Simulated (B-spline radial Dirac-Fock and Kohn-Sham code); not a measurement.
**Fm¹²⁺: scattering cross sections and density moments**

System: Fm¹²⁺, configuration [Xe] 4f14 5d10 5f6 6s2 6p2.

Model: Dirac-Fock orbitals of the configuration average with a finite nucleus. Program: a B-spline atomic structure program.

- Sum of ⟨r⟩: 34.77 bohr
- Sum of ⟨r²⟩: 24.97 bohr²
- Sum of ⟨1/r⟩: 912.38 per bohr
- Langevin diamagnetic susceptibility: -19.8 × 10⁻⁶ cm³/mol
- Lamb shielding (α²/3)Σ⟨1/r⟩: 16200 ppm

Coherent scattering is the Thomson cross section weighted by f₀², without anomalous dispersion; incoherent scattering is Klein-Nishina weighted by S. The Lamb formula is the non-relativistic shielding expression. Electron correlation is left out.

| hν (keV) | coherent (b) | incoherent (b) | incoherent per electron (b) |
| --- | --- | --- | --- |
| 1 | 5083 | 0.3725 | 0.00423 |
| 2 | 4889 | 1.372 | 0.0156 |
| 5 | 3920 | 5.678 | 0.0645 |
| 8.0478 | 2981 | 9.699 | 0.110 |
| 20 | 1279 | 20.93 | 0.238 |
| 50 | 372.9 | 31.52 | 0.358 |
| 200 | 37.72 | 32.14 | 0.365 |
| 1000 | 1.905 | 18.30 | 0.208 |

Incoherent scattering overtakes coherent scattering between 200 and 1000 keV.

Values without a named source are computed, but for edge energies of neutral atoms, which are taken from tables.
